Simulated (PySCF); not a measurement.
Spectra and structures to be paired. Method: TDDFT CAM-B3LYP/def2-SVPD, vertical, gas phase, core orbitals frozen in the response in PySCF. Geometries: PBE0-D3(BJ)/def2-SVP; one conformer of each isolated species. Triplets are in the Tamm–Dancoff approximation. Relativistic effects are left out although some hold elements past zinc.

A. `C[C@@]1(C#N)CO1`
B. `N#CC[C@@H]1CO1`
C. `C[Si](C)(C)Br`
D. `C[C@H](C#N)C=O`
E. `[AsH]1CCC(CC1)NC`

Lowest singlet levels (six at most, fewer where fewer were computed) with oscillator strengths:

1. 163 nm (f 0.000); 156 nm (f 0.010); 155 nm (f 0.002); 152 nm (f 0.002); 148 nm (f 0.019); 146 nm (f 0.027); T1 6.28 eV
2. 172 nm (f 0.087 summed over 2 states); 161 nm (f 0.133 summed over 2 states); 146 nm (f 0.018 summed over 2 states); 144 nm (f 0.000); 143 nm (f 0.003 summed over 2 states) [of 10 roots; the last level is left out, as the window may have cut its degenerate partner]; T1 6.83 eV
3. 205 nm (f 0.001); 195 nm (f 0.067); 195 nm (f 0.064); 190 nm (f 0.010); 178 nm (f 0.004); 176 nm (f 0.128); T1 5.40 eV
4. 290 nm (f 0.000); 170 nm (f 0.004); 164 nm (f 0.010); 161 nm (f 0.009); 156 nm (f 0.006); 150 nm (f 0.005); T1 3.67 eV
5. 171 nm (f 0.010); 164 nm (f 0.008); 161 nm (f 0.008); 158 nm (f 0.019); 150 nm (f 0.001); 146 nm (f 0.010); T1 6.01 eV

Question: Match each spectrum to its molecule.

Answer: 1 = B, 2 = C, 3 = E, 4 = D, 5 = A.
- A: S1 at 7.25 eV, HOMO-1→LUMO (12%), HOMO-1→LUMO+2 (12%), HOMO→LUMO+1 (11%); Löwdin shares by element: HOMO oxygen 54%, carbon 19% or more, nitrogen 11% (atoms not listed hold the other 17%); LUMO carbon 42% or more, nitrogen 15% (atoms not listed hold the other 43%); HOMO -10.33 and LUMO 1.01 eV.
- B: S1 at 7.61 eV, HOMO-3→LUMO+1 (16%), HOMO-1→LUMO+3 (11%), HOMO-3→LUMO+3 (10%); Löwdin shares by element: HOMO oxygen 64%, carbon 20% or more (atoms not listed hold the other 15%); LUMO carbon 50% or more, hydrogen 9% or more (atoms not listed hold the other 40%); HOMO -10.09 and LUMO 1.02 eV.
- C: S1 at 7.22 eV, HOMO-1/HOMO→LUMO+1 (≥63%), HOMO-1/HOMO→LUMO (≥25%); Löwdin shares by element: HOMO (one of a set within 0.03 eV) bromine 75%, carbon 12% or more, silicon 8%; LUMO carbon 19% or more, silicon 18%, bromine 16% (atoms not listed hold the other 48%); HOMO -9.26 and LUMO 0.95 eV.
- D: S1 at 4.28 eV, HOMO→LUMO (94%); S1 has the pattern of n→π* at C=O; HOMO -9.76 and LUMO -0.51 eV.
- E: S1 at 6.04 eV, HOMO→LUMO+2 (47%), HOMO→LUMO (33%); Löwdin shares by element: HOMO nitrogen 54%, carbon 24% or more (atoms not listed hold the other 22%); LUMO carbon 24% or more, arsenic 18% (atoms not listed hold the other 58%); HOMO -7.73 and LUMO 1.32 eV.
A and C have S1 within 0.03 eV of each other; their strongest listed levels stand at 7.86 eV (f 0.019) and 7.68 eV (f 0.133).

A slash joins orbitals within 0.01 eV of each other, whose weights are summed (≥ marks a lower bound).

Timing: 5 timed runs behind this (TDDFT CAM-B3LYP/def2-SVPD; inputs of 11 to 22 atoms) took 1.7 to 17 min of wall time each (median 2.8 min), on one thread of AMD EPYC or Intel Xeon at 2.5 GHz (where recorded). Some hosts were shared with other jobs.
